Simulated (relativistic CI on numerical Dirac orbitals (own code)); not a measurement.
Radial Dirac CI calculation of Tb XLIX.

Command:

```sh
python run_levels.py task.json out
```

Input:

```
atom Tb  Z=65  charge=48  electrons=17
nucleus A=159  rms_radius_fm=5.0600
hamiltonian dirac-coulomb  breit=on  qed=on  c_scale=1
orbitals kli  potential=per-configuration
slater_scale 0.6
correlation none
mixing on
grid step=0.0125 r_max=2.7
scf mixing=0.4 start=green max_iterations=20 tolerance=2e-08 node_fill=0.05
configurations
  [Ne] 3s2 3p5
  [Ne] 3s 3p6
end
```

Output:

```
SCF 1: [Ne] 3s2 3p5
 iter      energy (Ha)   residual   last orbital (Ha)
    1     -9490.716093   4.99e+00   -201.74764
    2     -9520.202570   2.93e+00   -181.75070
    3     -9535.454121   6.15e-02   -156.24745
    4     -9535.458128   2.69e-02   -156.36133
    5     -9535.460631   2.54e-04   -156.13720
    6     -9535.460625   1.49e-05   -156.13985
    7     -9535.460625   2.55e-06   -156.13974
    8     -9535.460626   1.45e-08   -156.13972
SCF 2: [Ne] 3s 3p6
 iter      energy (Ha)   residual   last orbital (Ha)
    1     -9478.542241   5.02e+00   -201.74764
    2     -9508.721549   2.95e+00   -181.58568
    3     -9524.287832   6.22e-02   -155.91909
    4     -9524.293140   2.74e-02   -156.04274
    5     -9524.295560   1.66e-04   -155.81088
    6     -9524.295558   2.57e-05   -155.81299
    7     -9524.295559   2.79e-06   -155.81278
    8     -9524.295559   1.87e-08   -155.81276
orbital energies (Ha): 1s -2022.7212  2s -431.7188  2p1/2 -417.3891  2p3/2 -389.4072  3s -168.6269  3p1/2 -163.1783  3p3/2 -156.1397
configuration averages (Ha): Dirac-Coulomb, Breit, QED
  3s2 3p5                      -9535.460626    9.631965    7.331015
  3s 3p6                       -9524.295559    9.666788    7.232746
levels: no., configuration, term, J, E (cm-1), weight
   1 3s2 3p5                2P*  3/2              0.0  1.00
   2 3s2 3p5                2P*  1/2        1516794.6  1.00
   3 3s 3p6                 2S   1/2        2942113.7  1.00
lowest total energy -9520.801328 Ha
end: converged
```

Against the reference input this run has: Slater scale 0.6, iteration limit 20. The reference run ends at -9520.801609 Ha with Breit and QED terms.
